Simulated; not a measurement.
Relaxation path of neopentasilane (multiplicity 3). Calculation: PBE0/def2-TZVP, unrestricted.

```xyz
17

Si    -0.3965    -0.8871    -2.1295
Si     0.0257     0.0157    -0.0145
Si    -0.0027     2.3342    -0.1091
Si    -1.6515    -0.7114     1.4745
Si     2.0812    -0.7479     0.7808
H     -1.7038    -0.4209    -2.6613
H     -0.4252    -2.3402    -2.1370
H      0.5858    -0.5045    -3.1072
H      0.2782     2.9529     1.2033
H     -1.3185     2.8949    -0.5836
H      1.0196     2.8375    -1.0326
H     -3.0204    -0.2647     1.0458
H     -1.7481    -2.1864     1.5604
H     -1.4987    -0.1985     2.8398
H      2.1572    -2.2340     0.8956
H      3.2129    -0.3030    -0.1061
H      2.4049    -0.2365     2.0806
```
Charge 0, spin multiplicity 3.

Energy above the end point at the optimiser's evaluations (trial steps that it rejected included):

```
evaluation | kcal/mol
        1 | ############################## 65.74
        2 | ##################### 44.98
        3 | ################ 34.52
        4 | ############### 31.94
        6 | ###### 12.35
        7 | ### 7.12
        8 | # 3.11
        9 | # 1.23
       10 |  0.57
       11 |  0.23
       12 |  0.10
       14 |  0.05
       15 |  0.04
       16 |  0.03
       17 |  0.02
       18 |  0.02
       19 |  0.02
       20 |  0.01
       21 |  0.01
       23 |  0.01
       24 |  0.00
       25 |  0.00
       26 |  0.00
       27 |  0.00
       28 |  0.00
       29 |  0.00
       31 |  0.00
       32 |  0.00
       33 |  0.00
       34 |  0.00
```

Distances along the way (Å):

| evaluation | H7–H16 | Si2–Si5 |
|---|---|---|
| 1 | 4.64 | 2.33 |
| 7 | 3.54 | 2.92 |
| 14 | 3.46 | 4.11 |
| 20 | 3.52 | 4.08 |
| 27 | 3.52 | 4.03 |
| 34 | 3.57 | 4.04 |

Outcome: it ends as separated H9Si4 + H3Si (closest contact H7···H16 3.6 Å), SMILES [SiH3].[SiH3][Si]([SiH3])[SiH3]; very flat minimum (lowest mode 15 cm⁻¹; its symmetry is not resolved) (Cs). Which piece holds the spin is not read from the run. Distances between the pieces and their soft modes are only loosely converged. At this level the state lies 70.1 kcal/mol above the end found at multiplicity 1. <S²> = 2.01.
